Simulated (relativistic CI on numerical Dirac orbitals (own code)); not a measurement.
Inner-shell lines of Bk⁸⁹⁺

These numbers are calculated, not measured: Dirac-Coulomb-Breit CI, KLI orbitals optimised for each configuration, model QED, valence Slater integrals scaled by 0.9 (own radial code, finite nucleus).

CI space: 1s²2s²2p⁴, 1s2s²2p⁵, 1s2s²2p⁴3p, 1s2s2p⁶, 1s²2s2p⁵, 1s2s2p⁵3p. Levels of other configurations are missing.

The table holds the strongest lines. The upper levels have an inner-shell vacancy. Auger decay, open to those above the ionisation limit, is not computed, and radiative decays to configurations outside the model are missing too. Absolute energies can be off by a few tenths of a per cent, and at this charge the scaling can make term splittings too narrow, so close lines can change order. LS names give the leading component, which can be well under half, for lower levels too. Brackets number the levels in order of energy.

| λ (Å) | Upper | Lower | A (s⁻¹) | gA (s⁻¹) |
| --- | --- | --- | --- | --- |
| 0.115026 | 1s2s²2p⁵ ³P°2 [10] | 1s²2s²2p⁴ ¹D2 [4] | 2.72e+16 | 1.36e+17 |
| 0.11502 | 1s2s2p⁶ ³S1 [14] | 1s²2s2p⁵ ³P°1 [9] | 3.60e+16 | 1.08e+17 |
| 0.115013 | 1s2s²2p⁵ ³P°2 [10] | 1s²2s²2p⁴ ³P1 [3] | 2.76e+16 | 1.38e+17 |
| 0.114962 | 1s2s²2p⁵ ¹P°1 [11] | 1s²2s²2p⁴ ¹D2 [4] | 4.69e+16 | 1.41e+17 |
| 0.114918 | 1s2s²2p⁵ ³P°1 [12] | 1s²2s²2p⁴ ³P0 [7] | 3.69e+16 | 1.11e+17 |
| 0.109798 | 1s2s²2p⁵ ¹P°1 [11] | 1s²2s²2p⁴ ¹S0 [2] | 2.91e+16 | 8.72e+16 |
| 0.109771 | 1s2s²2p⁵ ³P°2 [10] | 1s²2s²2p⁴ ³P2 [1] | 4.40e+16 | 2.20e+17 |
| 0.109715 | 1s2s2p⁶ ³S1 [14] | 1s²2s2p⁵ ³P°2 [5] | 7.27e+16 | 2.18e+17 |
| 0.109713 | 1s2s²2p⁵ ¹P°1 [11] | 1s²2s²2p⁴ ³P2 [1] | 7.23e+16 | 2.17e+17 |
| 0.109618 | 1s2s²2p⁵ ³P°1 [12] | 1s²2s²2p⁴ ¹D2 [4] | 7.31e+16 | 2.19e+17 |
| 0.109568 | 1s2s2p⁶ ¹S0 [15] | 1s²2s2p⁵ ¹P°1 [6] | 8.02e+16 | 8.02e+16 |
| 0.109473 | 1s2s²2p⁵ ³P°0 [13] | 1s²2s²2p⁴ ³P1 [3] | 8.75e+16 | 8.75e+16 |
| 0.0969999 | 1s2s2p⁵3p ³D3 [40] | 1s²2s2p⁵ ³P°2 [5] | 7.27e+15 | 5.09e+16 |
| 0.0969802 | 1s2s²2p⁴3p ³D°3 [16] | 1s²2s²2p⁴ ³P2 [1] | 7.41e+15 | 5.19e+16 |
| 0.0968469 | 1s2s²2p⁴3p ³D°3 [32] | 1s²2s²2p⁴ ¹D2 [4] | 7.47e+15 | 5.23e+16 |
| 0.0958429 | 1s2s2p⁵3p ³P2 [63] | 1s²2s2p⁵ ³P°2 [5] | 9.57e+15 | 4.78e+16 |
| 0.0957934 | 1s2s²2p⁴3p ³P°2 [25] | 1s²2s²2p⁴ ³P2 [1] | 1.59e+16 | 7.95e+16 |
| 0.0957761 | 1s2s²2p⁴3p ³D°3 [27] | 1s²2s²2p⁴ ³P2 [1] | 1.11e+16 | 7.79e+16 |
| 0.0956881 | 1s2s²2p⁴3p ³D°3 [50] | 1s²2s²2p⁴ ¹D2 [4] | 7.03e+15 | 4.92e+16 |
| 0.0955735 | 1s2s²2p⁴3p ³F°3 [58] | 1s²2s²2p⁴ ¹D2 [4] | 8.78e+15 | 6.14e+16 |

Timing: the calculation behind this took 0.61 s on one thread (processor not recorded).
